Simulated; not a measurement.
Results of a calculation; reference values are marked as such.
All-electron atom: neutral dysprosium in [Xe] 4f10 6s2 (the NIST ground configuration). Code: a radial shooting solver on a logarithmic mesh with Libxc functionals. Model: Dirac Kohn-Sham, PBEsol, spin-unpolarised, spherical densities, finite nucleus; open shells are shared between the two j in proportion to 2j + 1; Fermi nuclear charge, rms radius 5.2218 fm.

Spin-orbit splittings of the eigenvalues, e(l+1/2) - e(l-1/2), with zeta = 2 splitting/(2l+1) and mean radii in bohr:

shell,occ.,splitting (eV),zeta (eV),<r> j=l-1/2,<r> j=l+1/2
2p,6,799.7,533.1,0.07439,0.08145
3p,6,166.0,110.7,0.2238,0.2372
3d,10,36.27,14.51,0.2097,0.2138
4p,6,37.18,24.79,0.5404,0.5711
4d,10,6.732,2.693,0.6036,0.6146
4f,10,0.8778,0.2508,0.8698,0.8929
5p,6,4.701,3.134,1.473,1.582
5d,0,0.1902,0.07609,3.368,3.557
6p,0,0.2230,0.1487,5.593,6.002

The calculation behind this needed 0.26 s of wall time on one thread (processor not recorded).
